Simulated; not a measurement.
Molecule: SnF, net charge 1, singlet state. SMILES: [F][Sn+]
Structure (B3LYP-D3(BJ)/def2-TZVP minimum search):
```
Sn
F 1 1.8873
```
Charge +1, spin multiplicity 1.

Wanted: vertical triplet-singlet gap, E(triplet) - E(singlet), in eV. Conventions: LANL2DZ with its own core potentials from Na on; def2 sets with scalar-relativistic core potentials past Kr; each state is the SCF solution reached for its charge and spin; six Cartesian d functions in 6-31G* and its kin unless marked 5d; no spin-orbit coupling; open shells spin-unrestricted. First-principles rows: single points at B3LYP-D3(BJ) geometries. The spin state of an ion or metal species was assumed, not searched. Levels can end on unlike triplets.

```json
[
 {"species": "charge 1, triplet", "coefficient": "+1", "E at B3LYP/6-31G* with LANL2DZ past Ar, Eh": "-102.79821", "E at B3LYP/def2-TZVPD, Eh": "-313.84353"},
 {"species": "charge 1, singlet", "coefficient": "-1", "E at B3LYP/6-31G* with LANL2DZ past Ar, Eh": "-102.96037", "E at B3LYP/def2-TZVPD, Eh": "-314.02017"}
]
```

 1 Eh = 27.2114 eV.

Problem. Work the quantity out at each level.

Solution. 
- B3LYP/6-31G* with LANL2DZ past Ar: the sum of coefficient times E is 0.16216 Eh, or 4.413 eV. Result: 4.41 eV.
- B3LYP/def2-TZVPD: the sum of coefficient times E is 0.17664 Eh, or 4.807 eV. Result: 4.81 eV.
